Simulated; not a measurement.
Two isomers of C2H5NOSe: A = `NCC(=O)[SeH]`, B = `NCOC=[Se]`.

Calculated with an electronic-structure code (gas phase, PBE0-D4/def2-TZVP geometries, no zero-point term in ΔE). CBS: MP2 limit from def2 TZ/QZ plus the TZ coupled-cluster correction, frozen cores. DFT in def2-TZVPP. B3LYP here is the variant with VWN-RPA as its local correlation; programs differ in this. For Se outer-core shells are correlated without core-valence functions, which leaves a few kJ/mol of doubt a bond. Scalar relativity is left out up to krypton. One conformer a species, not always the lowest.

**Question.** Which is lower in electronic energy at CCSD(T)/CBS, and by how much? (Estimate.)

**Answer.** Computed: A, by 10.4 kcal/mol.

**Question.** Give E(B) − E(A) in kcal/mol with B3LYP, B2PLYP, MP2/def2-TZVPP, ωB97M-V, CCSD(T)/def2-TZVPP, r2SCAN-D4, PBE-D4. (An estimate is asked.)

**Answer.** The program gave: B3LYP 11.1, B2PLYP 10.6, MP2/def2-TZVPP 11.1, ωB97M-V 11.7, CCSD(T)/def2-TZVPP 11.4, r2SCAN-D4 12.3, PBE-D4 12.1. None reverses the order clearly.

Largest T1 diagnostic: 0.016.

In def2-TZVPP, CCSD(T) changes the Hartree–Fock value by −1.0 kcal/mol (the triples alone add −0.8 kcal/mol) and MP2 changes it by −1.2 kcal/mol.

Wall-clock times of runs on species here (10 atoms): PBE-D4/def2-TZVPP single point (2 runs), 2.6 to 2.9 s each; r2SCAN-D4/def2-TZVPP single point (2 runs), 5 to 5.5 s each; wB97M-V/def2-TZVPP single point (2 runs), 12 to 13 s each; CCSD(T)/def2-TZVPP single point (2 runs), 3.7 to 4.2 min each. They ran on 4 threads of Arm Neoverse V1. The hosts were shared, and the program was a development build.
